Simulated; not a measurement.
Valence configurations of Sg2+ (all share [Rn]). Calculated with a radial shooting solver on a logarithmic mesh with Libxc functionals: scalar-relativistic Kohn-Sham, PBE, spin-polarised, spherical densities, finite nucleus; open shells are filled with parallel spins first (spin-orbit coupling, left out, can overturn this in heavy ions); Fermi nuclear charge, rms radius 5.97 fm (estimated from 0.836 A^(1/3) + 0.57 fm). Energies are relative to 5f14 6d3 7s1; eigenvalues in eV for spin up.

valence,E (eV),moment (Bohr magnetons),e(5f),e(6d),e(7p),e(7s)
5f14 6d3 7s1,0.000,4,-47.923,-21.147,-,-22.723
5f14 6d2 7s2,0.488,2,-49.955,-21.970,-,-23.084
5f14 6d3 7s0.5 7p0.5,4.490,4,-48.873,-21.862,-14.242,-23.271
5f14 6d3 7p1,9.022,4,-49.809,-22.555,-14.701,-
5f13.5 6d3 7s1.5,14.378,4,-52.060,-22.437,-,-23.369
5f13 6d4 7s1,28.289,6,-54.097,-22.783,-,-23.537
5f13 6d3 7s2,30.135,4,-56.269,-23.760,-,-23.992
5f12 6d5 7s1,60.295,8,-60.300,-24.348,-,-24.251
5f12 6d3 7s1 7p2,82.699,8,-68.441,-29.885,-17.400,-28.289
5f11 6d3 7s2 7p2,127.38,8,-77.390,-32.818,-18.063,-29.595

NIST lists [Rn] 5f14 6d3 7s1 as the ground configuration; this level of theory agrees among the configurations tried. The energies are those of spherical high-spin densities, not of single terms.

Timing: 10 timed runs behind this took 0.46 to 0.49 s of wall time each (median 0.48 s), on one thread (processor not recorded).
